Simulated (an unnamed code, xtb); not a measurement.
PBE against B3LYP (VWN5) for CH8Si3, multiplicity 1. Each level is taken at its own relaxed geometries (xtb for GFN2-xTB; the unnamed code for the rest; where no basis is named, def2-TZVP; DFT functionals carry a dispersion term only where D3 is named).

The structure compared is the lowest at B3LYP (VWN5) among those that both levels reach and that pass the checks made (modes over 15 cm⁻¹, clear bonding, no singlet with degenerate open orbitals and, where defined, T1 under 0.022 for singlets or 0.03 for open shells and <S²> within 0.1 of the pure value). Its geometry at B3LYP (VWN5):

```xyz
12

Si    -1.4540    -0.9923    -0.1674
Si     1.6389    -0.4249     0.5101
Si    -0.2382     1.8238    -0.4402
C     -0.0233     0.1783    -0.0428
H     -1.1650    -2.0906    -1.1252
H     -2.6742    -0.2813    -0.6276
H     -1.7476    -1.6203     1.1466
H      1.5693    -1.0103     1.8739
H      2.6205     0.6896     0.5306
H      2.1533    -1.4830    -0.3971
H     -1.5262     2.3880    -0.8887
H      0.8458     2.8231    -0.3694
```
Charge 0, spin multiplicity 1.

| quantity | GFN2-xTB | PBE | B3LYP (VWN5) | PBE − B3LYP (VWN5) |
|---|---|---|---|---|
| C[Si][SiH2][SiH3] (C1) above [SiH2]=C([SiH3])[SiH3] (C2v) (kcal/mol) | - | 5.1 | 9.7 | -4.6 |
| C[SiH2][SiH]=[SiH2] (C1) above [SiH2]=C([SiH3])[SiH3] (C2v) (kcal/mol) | - | -6.0 | 0.7 | -6.7 |
| Cs saddle (mode on H atoms) above the C2v minimum (kcal/mol) | 0.4 | 1.5 | 1.5 | 0.0 |
| C=[SiH][SiH2][SiH3] (Cs) above [SiH2]=C([SiH3])[SiH3] (C2v) (kcal/mol) | - | 1.9 | 6.3 | -4.4 |
| C/[SiH]=[SiH]\[SiH3] (C1) above [SiH2]=C([SiH3])[SiH3] (C2v) (kcal/mol) | - | -5.9 | 1.1 | -7.0 |
| C[Si](=[SiH2])[SiH3] (C1) above [SiH2]=C([SiH3])[SiH3] (C2v) (kcal/mol) | - | -4.8 | 2.2 | -7.0 |
| shortest C–Si bond (Å) | 1.770 | 1.718 | 1.706 | +0.012 |
| longest C–Si bond (Å) | 1.882 | 1.856 | 1.853 | +0.003 |
| mean Si–H bond (Å) | 1.469 | 1.497 | 1.483 | +0.013 |
| highest mode (cm⁻¹) | 2283 | 2208 | 2274 | -66 |
| harmonic zero-point energy (kcal/mol) | 42.46 | 44.08 | 45.73 | -1.65 |

Rows whose sign PBE reverses: C[SiH2][SiH]=[SiH2] (C1) above [SiH2]=C([SiH3])[SiH3] (C2v); C/[SiH]=[SiH]\[SiH3] (C1) above [SiH2]=C([SiH3])[SiH3] (C2v); C[Si](=[SiH2])[SiH3] (C1) above [SiH2]=C([SiH3])[SiH3] (C2v).

A dash: that level gave no like point that passes the checks.

Energy differences are electronic, without zero-point terms. The ab initio and DFT runs are restricted. Only some starts were tried; other isomers or loose complexes may lie lower. Modes are matched by rank, not by symmetry. 

B3LYP (VWN5) is itself an approximate functional, so these are differences between two approximations. Differences are taken before rounding.
Bonds are judged by distance (1.2 times the sum of covalent radii, 1.32 for bridging hydrogen, 1.5 where pieces are held stiffly; atoms across a flat four-ring of two O, N, S or halogen bridges, and doubly bridged s-block atoms, are not joined).
